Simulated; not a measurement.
The numbers below are computed, except where a source is named.
Question: Ionisation of Sg, [Rn] 5f14 6d4 7s2, to Sg+, [Rn] 5f14 6d3 7s2, under several functionals. Dirac Kohn-Sham, spin-unpolarised, spherical densities, finite nucleus; open shells fill j = l - 1/2 first; a radial shooting solver on a logarithmic mesh with Libxc functionals. The NIST Atomic Spectra Database gives 7.8 eV (semi-empirical). Rank these functionals by the error of their Delta-SCF ionisation energy: BP86; Wu-Cohen GGA; LDA (Slater exchange, Perdew-Wang correlation); BLYP; exchange-only PBE; HCTH/407.

Answer: From best to worst: BLYP 7.932 eV (+0.132); Wu-Cohen GGA 8.120 eV (+0.320); BP86 8.211 eV (+0.411); HCTH/407 8.248 eV (+0.448); LDA (Slater exchange, Perdew-Wang correlation) 8.323 eV (+0.523); exchange-only PBE 7.146 eV (-0.654). Spin polarisation and multiplet splitting are left out, so open shells lie too high by an amount that depends on their filling.

Beside tabulated values, note that spin-unpolarised runs miss the spin-polarisation part of the exchange energy of open shells.

Timing: 12 timed runs behind this took 0.2 to 0.23 s of wall time each (median 0.21 s), on one thread (processor not recorded).
